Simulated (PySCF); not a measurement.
Structure problem from calculated spectra and properties.

Elements present: C, H, N and Si. Monoisotopic mass: 160.0852 u.

| Property | Result |
| --- | --- |
| 13C NMR | chemical shifts (computed TMS as zero) by class: 51.8 (1 C), 42.1 (1 C), 32.4 (2 C), 10.5 (1 C) ppm [GIAO PBE0/pcSseg-1] |
| Dipole | 0.15 D [PBE0/pcSseg-1] |
| Rotational structure | rotational constants A, B, C: 1.640, 0.931, 0.831 GHz [GFN2-xTB] |
| NMR, other nuclei | isotropic shieldings of nuclei other than C and H, by class: 212 (1 N), 263 (1 N), 372 (2 Si) ppm [GIAO PBE0/pcSseg-1] |
| 1H NMR | chemical shifts (computed TMS as zero) by class: 5.78 (4 H), 1.26 (2 H), 1.19 (6 H), 1.17 (3 H), -0.44 (1 H) ppm [GIAO PBE0/pcSseg-1] |

Electronic properties: PySCF, gas phase, density fitting. Levels stand in brackets. Isolated species at its GFN2-xTB geometry (one conformer only). NMR values are class means; diastereotopic atoms form classes of their own.

**Question.** Which formula fits the mass and the elements?

**Answer.** C5H16N2Si2 (calculated 160.0852). No other formula that holds each of these elements comes within 0.0003 u with a fitting electron parity and a possible valence count.

**Question.** Give a SMILES that accounts for the data.

**Answer.** Numbering: `[CH3:1][CH2:2][C:3]([CH3:4])([CH3:5])[N:6]1[SiH2:7][NH:8][SiH2:9]1`. Its formula, C5H16N2Si2, gives 1 degree of unsaturation: 1 ring and 0 π bonds in the structure found. 5 carbons fall into 4 classes; from least to most shielded: chain sp3 carbon bound to nitrogen [C3] (51.8 ppm), chain CH2 carbon [C2] (42.1 ppm), methyl carbon [C4/C5] (32.4 ppm, 2 C, up to 8.8 ppm apart in this geometry), methyl carbon [C1] (10.5 ppm). Hydrogen classes from least to most shielded: 4 H on 2 SiH2 silicons, Si7/Si9 (5.78 ppm), 2 H on a chain CH2 carbon, C2 (1.26 ppm), 6 H on 2 methyl carbons, C4/C5 (1.19 ppm, a mean of values up to 0.6 ppm apart in this geometry), 3 H on a methyl carbon, C1 (1.17 ppm, a mean of values up to 0.6 ppm apart in this geometry), 1 H on a nitrogen bridging silicon atoms, N8 (-0.44 ppm). The other shieldings belong to: 212 ppm, nitrogen bridging silicon atoms [N6]; 263 ppm, nitrogen bridging silicon atoms [N8]; 372 ppm, SiH2 silicon [Si7/Si9]. The optimised geometry has point group C1 and is an asymmetric top. Structure: `CCC(N1[SiH2]N[SiH2]1)(C)C`. Computed isomers that give other values at the same levels: `CCC[Si@H]1N[Si@H](CC)N1` (13C chemical shifts (computed TMS as zero) by class: 27.4 (1 C), 21.0 (1 C), 18.6 (1 C), 16.9 (1 C), 7.5 (1 C) ppm); `CCC(C)(C)[SiH]1N[SiH2]N1` (13C chemical shifts (computed TMS as zero) by class: 37.1 (1 C), 29.0 (1 C), 23.8 (2 C), 14.9 (1 C) ppm); `CCCN1[SiH2]CN[Si@H]1C` (13C chemical shifts (computed TMS as zero) by class: 49.5 (1 C), 30.7 (1 C), 27.2 (1 C), 13.3 (1 C), -0.2 (1 C) ppm). The assignments are read from this structure; whether some other isomer fits the data as well wasn't checked.

Shape of the structure used: `[CH3:1][CH2:2][C:3]([CH3:4])([CH3:5])[N:6]1[SiH2:7][NH:8][SiH2:9]1`: C1–C2–C3–C4 -178°, C2–C3–N6–Si7 49°.

Time and hardware: 4 timed runs behind this (PBE0/pcSseg-1 NMR shielding; inputs of 25 atoms) needed 53 to 88 s of wall time each, on one thread of Arm Neoverse N1 or Arm Neoverse V1 (where recorded). Some hosts were shared with other jobs.
